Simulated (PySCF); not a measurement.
The calculation used delta-SCF UKS SCAN, pcX-2 on the ionised atom, pcseg-1 elsewhere, spin-free X2C (PySCF). Geometries: PBE0-D3(BJ)/def2-SVP; isolated species, one conformer each. Values against the vacuum level.

(1) Rank by computed C 1s binding energy, lowest first.
A. C6 in `[O:1]=[N+:2]([O-:3])[c:4]1[cH:5][cH:6][cH:7][o:8]1`
B. C2 in `[F:1][C@H:2]1[CH2:3][O:4]1`
C. C6 in `[CH3:1][C:2](=[O:3])[NH:4][CH2:5][CH2:6][CH:7]([CH3:8])[CH3:9]`

(2) Order these sites by rising O 1s binding energy.
A. O4 in `[SiH3:1][O:2][SiH2:3][O:4][SiH2:5][SiH3:6]`
B. Oxygen in `F[C@H]1CO1`
C. Oxygen in `CC(=O)NCCC(C)C`
D. O8 in `[O:1]=[N+:2]([O-:3])[c:4]1[cH:5][cH:6][cH:7][o:8]1`

## Answers

(1) C (290.41 eV), A (291.52 eV), B (295.07 eV).

The highest is bonded to F, O, C and H, the lowest to 2 C and 2 H; the range is 4.66 eV.

(2) C (536.58 eV), A (537.79 eV), B (539.42 eV), D (541.21 eV).

From the lowest up, the atoms are bonded to: C (double bond) (536.58); 2 Si (537.79); 2 C (539.42); 2 C (aromatic in the SMILES) (541.21).

Cost: 4 timed runs behind this (inputs of 7 to 24 atoms) needed 12 s to 1.8 min of wall time each, on one thread of Arm Neoverse V2 (where recorded). Some hosts were shared, so the times are rough.
